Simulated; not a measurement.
A set of 12 reactions (redistribution), with CCSD(T)/CBS values in kJ/mol:

| reaction | ΔE |
| --- | --- |
| `OBC(F)[SiH3]` + `[OH][SbH2]` → `O[BH][SbH2]` + `OC(F)[SiH3]` | 54.9 |
| `[NH2][GeH2][CH2]F` + `N[Si@H](F)N[Si@H](N)F` → `[NH2][GeH2][NH][SiH](N)F` + `N[SiH](F)CF` | 39.2 |
| `[SiH3][SiH]1BO1` + `CNB(F)F` → `F[SiH]1BO1` + `CNB(F)[SiH3]` | 25.7 |
| `CO[Si](O)(Cl)Cl` + `O[SiH2]N[SiH](O)O` → `O[SiH2]N[Si](O)(Cl)Cl` + `CO[SiH](O)O` | 0.3 |
| `C=[CH][GeH2][OH]` + `[SiH3]SS` → `[OH][GeH2][S]S` + `C=C[SiH3]` | -6.8 |
| `[Cl][SnH]([Cl])[Cl]` + `[SiH3][Ga]([Cl])[Cl]` → `[SiH3][SnH]([Cl])[Cl]` + `[Cl][Ga]([Cl])[Cl]` | -23.8 |
| `[SiH3]O[SiH2]BS` + `CC[SiH2][SeH]` → `SB[SiH2][SeH]` + `CC[SiH2]O[SiH3]` | 0.2 |
| `FC[SiH2][SiH2]F` + `[SiH3][NH][SnH3]` → `FC[SiH2][SnH3]` + `F[SiH2]N[SiH3]` | -114.1 |
| `C=C(F)BS` + `[AlH2][SiH2]O[SiH3]` → `[SiH3]OBS` + `C=C(F)[SiH2][AlH2]` | 3.6 |
| `O1[SiH2][SiH2][SiH2]1` + `[NH2][Al]([SiH3])[SiH2]O` → `[SiH3][SiH]1O[SiH2][SiH2]1` + `[NH2][AlH][SiH2]O` | 7.2 |
| `N[SiH]([SeH])Br` + `C[SiH](F)F` → `F[SiH](F)[SeH]` + `C[SiH](N)Br` | 10.5 |
| `[SiH3]O[SiH2]BS` + `CC(=O)[SiH3]` → `[SiH3][SiH2]BS` + `CC(=O)O[SiH3]` | 49.8 |

Computed with an electronic-structure code on PBE0-D4/def2-TZVP structures; ΔE is electronic, products minus reactants. CCSD(T)/CBS adds triple-zeta CCSD(T) − MP2 to the extrapolated MP2 energy (def2 sets, frozen cores). This one scheme is used for every species. Functionals use def2-TZVPP. B3LYP here is the variant with VWN-RPA as its local correlation; programs differ in this. def2 core potentials past Kr. For Br, Ga, Ge, Sb, Se, Sn outer-core shells are correlated without core-valence functions, which leaves a few kJ/mol of doubt a bond. Scalar relativity is left out up to krypton. Each species was taken in one conformer, which may not be the lowest.

**Question.** Give the mean, mean absolute and largest difference (level minus CCSD(T)/CBS, kJ/mol) for: r2SCAN-D4, PBE0-D4, B3LYP-D4, ωB97X-V, ωB97M-V, PBE, r2SCAN, PBE0, HF/def2-TZVPP, SCS-MP2/def2-TZVPP, CCSD/def2-TZVPP, MP2/def2-QZVPP, HF/CBS(def2), MP2/CBS(def2). (Estimate.)

**Answer.** The calculation gave: 
```json
{"level": "r2SCAN-D4", "mean": "-1.2", "mean absolute": "3.2", "largest": "-17.9"}
{"level": "PBE0-D4", "mean": "-2.5", "mean absolute": "4.5", "largest": "-24.8"}
{"level": "B3LYP-D4", "mean": "-0.1", "mean absolute": "1.6", "largest": "-5.3"}
{"level": "ωB97X-V", "mean": "-1.4", "mean absolute": "2.2", "largest": "-12.0"}
{"level": "ωB97M-V", "mean": "-1.4", "mean absolute": "1.6", "largest": "-5.1"}
{"level": "PBE", "mean": "-2.1", "mean absolute": "5.9", "largest": "-28.9"}
{"level": "r2SCAN", "mean": "-1.1", "mean absolute": "3.4", "largest": "-18.1"}
{"level": "PBE0", "mean": "-2.1", "mean absolute": "4.7", "largest": "-25.4"}
{"level": "HF/def2-TZVPP", "mean": "1.2", "mean absolute": "4.1", "largest": "11.9"}
{"level": "SCS-MP2/def2-TZVPP", "mean": "0.2", "mean absolute": "1.8", "largest": "-7.3"}
{"level": "CCSD/def2-TZVPP", "mean": "-0.4", "mean absolute": "2.2", "largest": "-6.5"}
{"level": "MP2/def2-QZVPP", "mean": "-0.4", "mean absolute": "2.0", "largest": "-5.0"}
{"level": "HF/CBS(def2)", "mean": "1.9", "mean absolute": "4.3", "largest": "12.6"}
{"level": "MP2/CBS(def2)", "mean": "-0.2", "mean absolute": "2.2", "largest": "5.9"}
```

The largest T1 diagnostic in the set is 0.017, for `[SiH3][SiH]1BO1` (customary mark 0.02).

CCSD(T)/CBS is a level of theory with its own doubt, and the functionals carry their triple-zeta basis error, so these figures describe this set and don't rank the functionals.

Wall times of runs on species here (4 to 15 atoms): PBE0-D4/def2-TZVPP single point (47 runs), 1.1 to 6 s each on 2 to 4 threads, plus one NVIDIA H100 GPU for 6 of the runs; r2SCAN-D4/def2-TZVPP single point (47 runs), 1.9 to 8.5 s each on 2 to 4 threads, plus one NVIDIA H100 GPU for 6 of the runs; B97M-V/def2-TZVPP single point (33 runs), 3.8 to 17 s each on 2 to 4 threads, plus one NVIDIA H100 GPU for one of the runs; CCSD(T)/def2-QZVPP single point (2 runs), 13 s each on one NVIDIA H100 GPU, with 2 threads; PBE0-D4/def2-TZVP relaxation (47 runs), 8.5 s to 2.4 min each on 2 to 4 threads, plus one NVIDIA H100 GPU for 8 of the runs; PBE0-D4/def2-TZVP vibrational analysis (33 runs), 27 s to 4 min each on 2 to 4 threads, plus one NVIDIA H100 GPU for 3 of the runs. They ran on various AMD EPYC, Arm Neoverse and Intel Xeon processors (where recorded). Some hosts and some GPUs were shared, and the program was a development build.
